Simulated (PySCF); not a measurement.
Cl$_{3}$Sb, charge -2, singlet, geometry from GFN2-xTB of the parent state (a state made from the parent by changing its charge) (all electrons, no relativity) (in this run its highest filled SCF level lies above zero, so its values depend strongly on the basis, on diffuse functions most of all); CAMB3LYP/STO-3G in PySCF.

Here is a job for PySCF.
```python
from pyscf import gto, scf, dft

mol = gto.Mole()
mol.atom = '''
    Sb   -0.008543   -0.396625    0.030064
    Cl   -2.648928   -0.337812    0.044501
    Cl    0.042681    1.981450   -0.150194
    Cl    2.631877   -0.453761    0.015500
'''
mol.basis = 'sto-3g'
mol.charge = -2
mol.spin = 0
mol.verbose = 4
mol.build()

mf = dft.RKS(mol)
mf.xc = 'camb3lyp'
mf.kernel()
mf.analyze()
```

What the program printed (banner, timings and long lists left out):

```
PySCF version 2.14.0

[INPUT] verbose = 4
[INPUT] num. atoms = 4
[INPUT] num. electrons = 104
[INPUT] charge = -2
[INPUT] spin (= nelec alpha-beta = 2S) = 0
[INPUT] symmetry False subgroup None
[INPUT] Mole.unit = angstrom
[INPUT] Symbol           X                Y                Z      unit          X                Y                Z       unit  Magmom
[...]
nuclear repulsion = 654.672891311724
number of shells = 26
number of NR pGTOs = 162
number of NR cGTOs = 54
basis = sto-3g
ecp = {}

******** <class 'pyscf.dft.rks.RKS'> ********
method = RKS
initial guess = minao
damping factor = 0
level_shift factor = 0
DIIS = <class 'pyscf.scf.diis.CDIIS'>
diis_start_cycle = 1
diis_space = 8
diis_damp = 0
SCF conv_tol = 1e-09
SCF conv_tol_grad = None
SCF max_cycles = 50
direct_scf = True
direct_scf_tol = 1e-13
XC library pyscf.dft.libxc version 7.1.2
    S. Lehtola, C. Steigemann, M. J. T. Oliveira, and M. A. L. Marques,  SoftwareX 7, 1–5 (2018)
XC functionals = camb3lyp
    T. Yanai, D. P. Tew, and N. C. Handy,  Chem. Phys. Lett. 393, 51 (2004)
radial grids:
    Treutler-Ahlrichs [JCP 102, 346 (1995); DOI:10.1063/1.469408] (M4) radial grids

becke partition: Becke, JCP 88, 2547 (1988); DOI:10.1063/1.454033
pruning grids: <function nwchem_prune>
grids dens level: 3
symmetrized grids: False
atomic radii adjust function: <function treutler_atomic_radii_adjust>
small_rho_cutoff = 0
Set gradient conv threshold to 3.16228e-05
Initial guess from minao.
tot grids = 78600
init E= -7599.99774255146
[...]
cycle= 1 E= -7618.98841137397  delta_E=  -19  |g|= 0.232  |ddm|= 2.96
[...]
cycle= 2 E= -7619.00960361062  delta_E= -0.0212  |g|= 0.037  |ddm|= 0.601
[...]
cycle= 3 E= -7619.01070440965  delta_E= -0.0011  |g|= 0.00457  |ddm|= 0.15
[...]
cycle= 4 E= -7619.01072026334  delta_E= -1.59e-05  |g|= 0.000452  |ddm|= 0.0142
[...]
cycle= 5 E= -7619.01072059601  delta_E= -3.33e-07  |g|= 5.27e-05  |ddm|= 0.00319
[...]
cycle= 6 E= -7619.01072060081  delta_E= -4.8e-09  |g|= 4.98e-06  |ddm|= 0.000405
[...]
cycle= 7 E= -7619.01072060081  delta_E= -3.64e-12  |g|= 4.33e-07  |ddm|= 3.03e-05
[...]
Extra cycle  E= -7619.01072060079  delta_E= 2.55e-11  |g|= 1.03e-07  |ddm|= 1.73e-06
converged SCF energy = -7619.01072060079
**** SCF Summaries ****
Total Energy =                       -7619.010720600786954
Nuclear Repulsion Energy =             654.672891311723674
One-electron Energy =               -11881.804252921851003
Two-electron Energy =                 3608.120641009339579
Two-electron Coulomb Energy =         3860.418304273625836
DFT Exchange-Correlation Energy =     -252.297663264286456
HOMO-LUMO gap [eV] =                     7.299605954309818
**** MO energy ****
[...]
 ** Mulliken pop on meta-lowdin orthogonal AOs  **
 ** Mulliken pop  **
 ** Mulliken atomic charges  **
charge of    0Sb =     -0.13191
charge of    1Cl =     -0.69215
charge of    2Cl =     -0.48380
charge of    3Cl =     -0.69215

WARN: System has nonzero charge -2; the dipole moment is origin-dependent.
Location of origin: [0. 0. 0.]

Dipole moment(X, Y, Z, Debye): -0.00341, -0.15847,  0.01201
```
